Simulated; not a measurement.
**Ligand exchange: C2H6MgO + B(CH3)(OH)2 → CH4MgO2 + B(CH3)2(OH)**

Species: C2H6MgO `C[O][Mg][CH3]`, singlet; B(CH3)(OH)2 (methylboronic acid), singlet; CH4MgO2 `C[O][Mg][OH]`, singlet; B(CH3)2(OH), singlet. The partners trade CH3 for OH: Mg–CH3 and B–OH bonds give way to Mg–OH and B–CH3.

Shapes, held fixed at every level: PBE0-D4/def2-TZVP. Flexible molecules stand in one conformer, not always the lowest. Programs: an electronic-structure code. Electronic energies: no zero-point or thermal term.

```json
{"level": "HF/def2-TZVPP", "kind": "Hartree–Fock", "ΔE (kJ/mol)": "-7.4", "less CCSD(T)/def2-TZVPP": "-3.0"}
{"level": "r2SCAN0-D4/def2-TZVPP", "kind": "global hybrid", "ΔE (kJ/mol)": "-8.1", "less CCSD(T)/def2-TZVPP": "-3.7"}
{"level": "wB97M-V/def2-TZVPP", "kind": "range-separated hybrid", "ΔE (kJ/mol)": "-4.4", "less CCSD(T)/def2-TZVPP": "0.0"}
{"level": "MP2/def2-SVP", "kind": "perturbation theory", "ΔE (kJ/mol)": "-10.9", "less CCSD(T)/def2-TZVPP": "-6.5"}
{"level": "CCSD(T)/def2-SVP", "kind": "coupled cluster or CI", "ΔE (kJ/mol)": "-6.3", "less CCSD(T)/def2-TZVPP": "-1.9"}
{"level": "CCSD/def2-TZVPP", "kind": "coupled cluster or CI", "ΔE (kJ/mol)": "-6.4", "less CCSD(T)/def2-TZVPP": "-2.0"}
{"level": "CCSD(T)/def2-TZVPP", "kind": "coupled cluster or CI", "ΔE (kJ/mol)": "-4.4", "less CCSD(T)/def2-TZVPP": "0.0"}
```

The highest level, CCSD(T)/def2-TZVPP, gives ΔE = -4.4 kJ/mol; the levels span -10.9 to -4.4. The column of differences is taken from that level and isn't an error. No measured value is set beside it here. Outer-core shells of Mg are correlated, in sets that cover them unevenly.

Time and hardware: 18 timed runs behind this (inputs of 8 to 11 atoms) took 2.1 s to 3.3 min of wall time each (median 6 s), on 2 threads of AMD EPYC 7R13 (where recorded), plus one NVIDIA H100 GPU for 2 of the runs. Some hosts and some GPUs were shared with other jobs. The program was a development build.
